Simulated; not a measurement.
A nudged elastic band was laid between two geometries of CH4BF + H3P (11 atoms, charge 0, multiplicity 1).

Level of theory: RKS PBE-D4/def2-SVP.

* movable images: 5
* climbing image: yes
* spring: 5.0 eV/Å²
* optimiser: quadratic models (default)
* start path: through a guess of the saddle point
* force threshold: 0.03 eV/Å
* iteration limit: 60
* end points: relaxed

First end point:

```xyz
11
Properties=species:S:1:pos:R:3
B -0.125 0.390 0.140
F -0.289 0.583 1.456
H 1.019 0.513 -0.277
C -1.359 0.114 -0.778
H -2.271 -0.193 -0.229
H -1.590 1.066 -1.311
H -1.130 -0.622 -1.576
P 0.487 -3.160 0.849
H -0.677 -2.932 0.029
H 1.278 -2.216 0.099
H 0.088 -2.158 1.804
```

Last end point:

```xyz
11
Properties=species:S:1:pos:R:3
B 0.033 -0.498 -0.226
F -0.312 0.210 2.079
H 1.040 0.174 -0.337
C -1.346 -0.033 -0.799
H -2.224 -0.623 -0.470
H -1.539 1.045 -0.629
H -1.267 -0.158 -1.906
P 0.280 -2.237 0.545
H -0.625 -3.079 -0.175
H 1.522 -2.691 0.003
H -0.131 -0.726 2.123
```

**Question.** Which bonds break or form, and what moves?

**Answer.** Bonds broken: B1–F2, P8–H11. Bonds formed: B1–P8, F2–H11. CH4BF + H3P becomes CH6BP + FH.

**Question.** What energy profile does the band end with?

**Answer.** It converged. The highest image is number 4 of 0 to 6, 1.65 eV above the first end and 0.43 eV above the last; the last end lies 1.21 eV above the first. A vibrational analysis at the climbing image gives one clearly imaginary mode, 765i cm⁻¹: a first-order saddle point. The orbitals stay closed-shell, which can raise the energy where a bond breaks towards radicals; this wasn't checked here.

```
image  path coordinate (Å)  energy (eV)  B1–F2 (Å)  P8–H11 (Å)  B1–P8 (Å)
    0                 0.00         0.00       1.34        1.44       3.67
    1                 0.55         0.01       1.34        1.44       3.53
    2                 1.10         0.10       1.35        1.44       3.17
    3                 1.66         0.70       1.41        1.47       2.67
    4                 2.21         1.65       1.60        1.64       2.20
    5                 2.78         1.26       1.93        2.01       1.97
    6                 3.36         1.21       2.44        2.22       1.92
```

**Question.** What is the geometry of the highest image?

**Answer.** 
```xyz
11
Properties=species:S:1:pos:R:3
B -0.035 -0.279 0.150
F -0.302 0.161 1.669
H 1.056 0.152 -0.172
C -1.328 -0.057 -0.727
H -2.240 -0.540 -0.320
H -1.537 1.033 -0.807
H -1.174 -0.428 -1.762
P 0.269 -2.374 0.743
H -0.688 -2.825 -0.207
H 1.485 -2.424 0.008
H -0.075 -1.034 1.632
```

**Question.** What are the harmonic wavenumbers there?

**Answer.** 765i, 155, 211, 229, 253, 329, 440, 514, 569, 736, 777, 864, 939, 985, 989, 1081, 1127, 1274, 1379, 1386, 1398, 2420, 2452, 2552, 2959, 3040, 3060 cm⁻¹.

Time of the run: 41 s on 2 threads of AMD EPYC 9R45 96-Core Processor (Zen 5), on a shared host, peak memory 0.15 GiB.
